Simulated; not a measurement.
Reaction (substitution at a C–Si bond): `C[SiH](N)[AlH2]` + `[O]=[Mo]([OH])([OH])([Cl])[Cl]` → `C[O][Mo](=[O])([OH])([Cl])[Cl]` + `N[SiH2][AlH2]`

Computed with an electronic-structure code on PBE0-D4/def2-TZVP structures; ΔE is electronic, products minus reactants. CBS: MP2 limit from def2 TZ/QZ plus the TZ coupled-cluster correction, frozen cores. DFT in def2-TZVPP. B3LYP here is the variant with VWN-RPA as its local correlation; programs differ in this. def2 core potentials past Kr. For Mo outer-core shells are correlated without core-valence functions, which leaves a few kJ/mol of doubt a bond. One conformer a species, not always the lowest.

`C[SiH](N)[AlH2]`:

Cartesian coordinates in Å:
```
C 0.574 0.366 1.598
Si -0.499 -0.143 0.134
N -1.246 1.164 -0.722
Al 0.740 -1.467 -1.534
H 1.427 0.973 1.284
H -0.007 0.950 2.317
H 0.959 -0.516 2.119
H -1.615 -0.954 0.712
H -0.736 1.661 -1.433
H -1.918 1.765 -0.271
H 1.156 -2.983 -1.279
H 1.166 -0.816 -2.927
```

`[O]=[Mo]([OH])([OH])([Cl])[Cl]`:

Z-matrix (Å, degrees):
```
Mo
O 1 1.854
O 1 1.853 2 154.5
Cl 1 2.261 2 93.8 3 107.1
O 1 1.647 2 100.3 3 -143.3
Cl 1 2.392 2 78.9 3 -29.6
H 2 0.963 1 124.4 3 8.5
H 3 0.963 1 124.4 2 -8.6
```

`C[O][Mo](=[O])([OH])([Cl])[Cl]`:

Z-matrix (Å, degrees):
```
Mo
Cl 1 2.318
O 1 1.838 2 85.4
O 1 1.863 2 86.3 3 161.5
O 1 1.648 2 113.6 3 -99.5
Cl 1 2.316 2 132.9 3 79.6
C 3 1.394 1 137.5 2 66.4
H 4 0.961 1 126.6 2 -65.6
H 7 1.096 3 109.5 1 60.1
H 7 1.096 3 109.5 1 -59.6
H 7 1.091 3 108.8 1 -179.7
```

`N[SiH2][AlH2]`:

Z-matrix (Å, degrees):
```
Si
Al 1 2.457
N 1 1.731 2 109.3
H 1 1.503 2 109.4 3 -126.4
H 1 1.493 2 111.4 3 118.8
H 2 1.590 1 121.3 3 -164.1
H 2 1.593 1 120.4 3 16.9
H 3 1.008 1 120.2 2 178.6
H 3 1.007 1 119.2 2 -39.1
```

Is it downhill or uphill in electronic energy at CCSD(T)/CBS, and by how much? (An estimate is asked.)

The program gave: Uphill: ΔE = +68.1 kJ/mol.

What do these levels give: B3LYP-D4, ωB97X-V, ωB97M-V, B2PLYP, r2SCAN, PBE0, B3LYP, HF/def2-TZVPP, SCS-MP2/def2-TZVPP, CCSD/def2-TZVPP, HF/def2-QZVPP, CCSD/CBS(def2)? (Best estimate.)

The calculation gave: B3LYP-D4 60.3, ωB97X-V 64.8, ωB97M-V 70.8, B2PLYP 62.0, r2SCAN 67.1, PBE0 69.3, B3LYP 62.0, HF/def2-TZVPP 58.1, SCS-MP2/def2-TZVPP 62.5, CCSD/def2-TZVPP 65.9, HF/def2-QZVPP 58.2, CCSD/CBS(def2) 70.0 kJ/mol.

Largest T1 diagnostic among the species: 0.024, so the coupled-cluster value is less sure than usual.

In def2-TZVPP, CCSD(T) changes the Hartree–Fock value by +5.9 kJ/mol (the triples alone add −2.0 kJ/mol) and MP2 changes it by +8.5 kJ/mol.

Wall-clock times of runs on species here (8 to 12 atoms): PBE0-D4/def2-TZVPP single point (4 runs), 2.2 to 8 s each on 2 to 4 threads, plus one NVIDIA H100 GPU for one of the runs; wB97X-V/def2-TZVPP single point (4 runs), 7.5 to 16 s each on 2 to 4 threads, plus one NVIDIA H100 GPU for one of the runs; MP2/def2-QZVPP single point (4 runs), 6 to 22 s each on 2 to 4 threads, plus one NVIDIA H100 GPU for 2 of the runs; PBE0-D4/def2-TZVP vibrational analysis (2 runs), 69 s to 1.9 min each on 2 threads, plus one NVIDIA H100 GPU for one of the runs. They ran on various AMD EPYC and Arm Neoverse processors. The hosts and some GPUs were shared with other jobs. The program was a development build.
